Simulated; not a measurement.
Reactions of AlBCl$_{2}$H$_{3}$N, SMILES `N[BH][Al]([Cl])[Cl]`.

Calculated with an electronic-structure code (gas phase, PBE0-D4/def2-TZVP geometries, no zero-point term in ΔE). CCSD(T)/CBS is the MP2 limit (def2-TZVPP, def2-QZVPP) plus CCSD(T) − MP2 in def2-TZVPP, frozen cores. This one scheme is used for every species. Double bonds are as drawn, so ΔE can hold a change between cis and trans. Functionals use def2-TZVPP. For Ge outer-core shells are correlated without core-valence functions, which leaves a few kJ/mol of doubt a bond. Scalar relativity is left out up to krypton. One conformer a species, not always the lowest.

```csv
reaction,CCSD(T)/CBS(def2) (kJ/mol)
`N[BH][Al]([Cl])[Cl]` + H₂S → `[SH][Al]([Cl])[Cl]` + `BN`,?
`N[BH][Al]([Cl])[Cl]` + `C=C[SiH3]` → `C=C([SiH3])BN` + `[Cl][AlH][Cl]`,-32
`N[BH][Al]([Cl])[Cl]` + `BO` → `B[O][Al]([Cl])[Cl]` + `BN`,?
`N[BH][Al]([Cl])[Cl]` + `C=CCF` → `C=C[CH2][Al]([Cl])[Cl]` + `NBF`,?
`N[BH][Al]([Cl])[Cl]` + `C/[C]([GeH3])=C\F` → `[Cl][Al]([Cl])[GeH3]` + `C/C(BN)=C\F`,-83
`N[BH][Al]([Cl])[Cl]` + ethanol → `CC[O][Al]([Cl])[Cl]` + `BN`,-147
`N[BH][Al]([Cl])[Cl]` + `[SiH3][Al]1[CH2][O]1` → `N[BH][Al]1[CH2][O]1` + `[SiH3][Al]([Cl])[Cl]`,6
`N[BH][Al]([Cl])[Cl]` + `O/C=N/[SiH3]` → `NB/N=C/O` + `[SiH3][Al]([Cl])[Cl]`,-45
`N[BH][Al]([Cl])[Cl]` + NH₃ → `[NH2][Al]([Cl])[Cl]` + `BN`,-108
`N[BH][Al]([Cl])[Cl]` + `C[O][Al]1[CH2][O]1` → `C[O][Al]([Cl])[Cl]` + `N[BH][Al]1[CH2][O]1`,-11
```

Task: Fill in the missing values. (Best estimate.)

Result: the program gave: `N[BH][Al]([Cl])[Cl]` + H₂S → `[SH][Al]([Cl])[Cl]` + `BN`: -125.7 kJ/mol; `N[BH][Al]([Cl])[Cl]` + `BO` → `B[O][Al]([Cl])[Cl]` + `BN`: -140.9 kJ/mol; `N[BH][Al]([Cl])[Cl]` + `C=CCF` → `C=C[CH2][Al]([Cl])[Cl]` + `NBF`: -238.6 kJ/mol.

Largest T1 diagnostic: 0.017, for `[SiH3][Al]1[CH2][O]1`.

Wall times of runs on species here (3 to 13 atoms): PBE0-D4/def2-TZVPP single point (26 runs), 0.25 to 8.5 s each; MP2/def2-QZVPP single point (19 runs), 4.8 to 52 s each; PBE0-D4/def2-TZVP relaxation (26 runs), 0.6 s to 1.8 min each; PBE0-D4/def2-TZVP vibrational analysis (23 runs), 2.9 s to 5 min each. They ran on 2 to 4 threads of various AMD EPYC, Arm Neoverse and Intel Xeon processors (where recorded). Some hosts were shared, so the times are rough. The program was a development build.
